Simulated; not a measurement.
def2 core potentials replace the inner electrons of Sn.

## Ge12Sn2H20 nanodot, form with Sn on one chosen set of sites (charge 0, multiplicity 1)

Method: PBE0-D3(BJ)/def2-SVP // PBE-D3(BJ)/def2-SVP.

```yaml
HOMO: -6.98 eV
dipole_moment: 0.17 D
LUMO: -1.05 eV
HOMO–LUMO gap: 5.93 eV
vertical ionisation energy (Delta-SCF): 8.07 eV
total_energy: -25358.7868 Ha
```

```xyz
34

Sn    -2.2732     0.7320     0.7624
Ge    -0.7087    -0.7087     2.3249
Ge    -0.6558     2.2020    -0.7140
Sn     0.7320    -2.2732     0.7624
Ge     0.7325     0.7325    -2.1072
Ge     2.2020    -0.6558    -0.7140
Ge    -3.6702    -0.8388    -0.8275
Ge    -2.1518    -2.1517    -2.2320
Ge    -0.8388    -3.6702    -0.8275
Ge    -0.6807    -0.6807    -3.5283
Ge     0.7647     0.7646     3.6202
Ge     0.7612     3.5850     0.7297
Ge     2.1504     2.1504     2.1477
Ge     3.5850     0.7611     0.7297
H     -3.3086     1.7606     1.7085
H     -1.5706    -1.5706     3.3035
H     -1.4947     3.1161    -1.6636
H      1.7606    -3.3086     1.7085
H      1.6252     1.6252    -3.0300
H      3.1161    -1.4947    -1.6636
H     -4.5998     0.0231    -1.7329
H     -4.5758    -1.7950     0.0053
H     -2.9979    -2.9978    -3.2368
H      0.0231    -4.5998    -1.7329
H     -1.7951    -4.5758     0.0053
H      0.2245    -1.5535    -4.4480
H     -1.5535     0.2245    -4.4480
H     -0.0926     1.6873     4.5373
H      1.6873    -0.0926     4.5373
H     -0.1320     4.4984     1.6223
H      1.6774     4.5051    -0.1331
H      3.0544     3.0543     3.0451
H      4.4984    -0.1321     1.6223
H      4.5051     1.6773    -0.1330
```
